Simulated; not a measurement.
Basis sets compared for B₇N₆⁺. Total charge 1; singlet. Geometry PBE-D4/def2-SVP. The program on 6 threads of Intel Xeon on a shared host; times are rough, and most runs start from earlier orbitals.

```xyz
13

B     1.834    0.644   -1.769
B     3.664    1.263   -3.547
B     5.462    1.934   -5.343
B    -3.656   -1.286    3.547
B     0.003    0.013    0.008
B    -1.828   -0.630    1.780
B    -5.515   -1.895    5.302
N    -0.915   -0.307    0.898
N     4.609    1.566   -4.458
N     0.923    0.331   -0.882
N    -4.585   -1.638    4.457
N     2.759    0.961   -2.668
N    -2.754   -0.956    2.674
```

The restricted singlet is unstable towards broken spin symmetry in Hartree–Fock (as tested in another run); at PBE-D4/def2-SVP, PBE-D4/def2-TZVP, PBE0-D4/def2-SVP, PBE0-D4/def2-TZVP this wasn't settled. Another isomer (singlet) lies 5.66 eV lower at PBE0-D4/def2-TZVP; other spin states weren't run for this one.

| level | functions | energy (Eh) | HOMO (eV) | LUMO (eV) | wall time |
| --- | --- | --- | --- | --- | --- |
| PBE-D4/def2-SVP | 182 | -501.3678 | -10.28 | -10.28 | 3 s |
| PBE0-D4/def2-SVP | 182 | -501.3404 | -10.71 | -10.49 | 5 s |

**Question.** Estimate the rows for PBE-D4/def2-TZVP (with forces), PBE0-D4/def2-TZVP.

**Answer.** 
```csv
level,functions,energy (Eh),HOMO (eV),LUMO (eV),wall time
PBE-D4/def2-TZVP (with forces),403,-501.8956,-10.34,-10.33,19 s
PBE0-D4/def2-TZVP,403,-501.8672,-10.81,-10.59,24 s
```
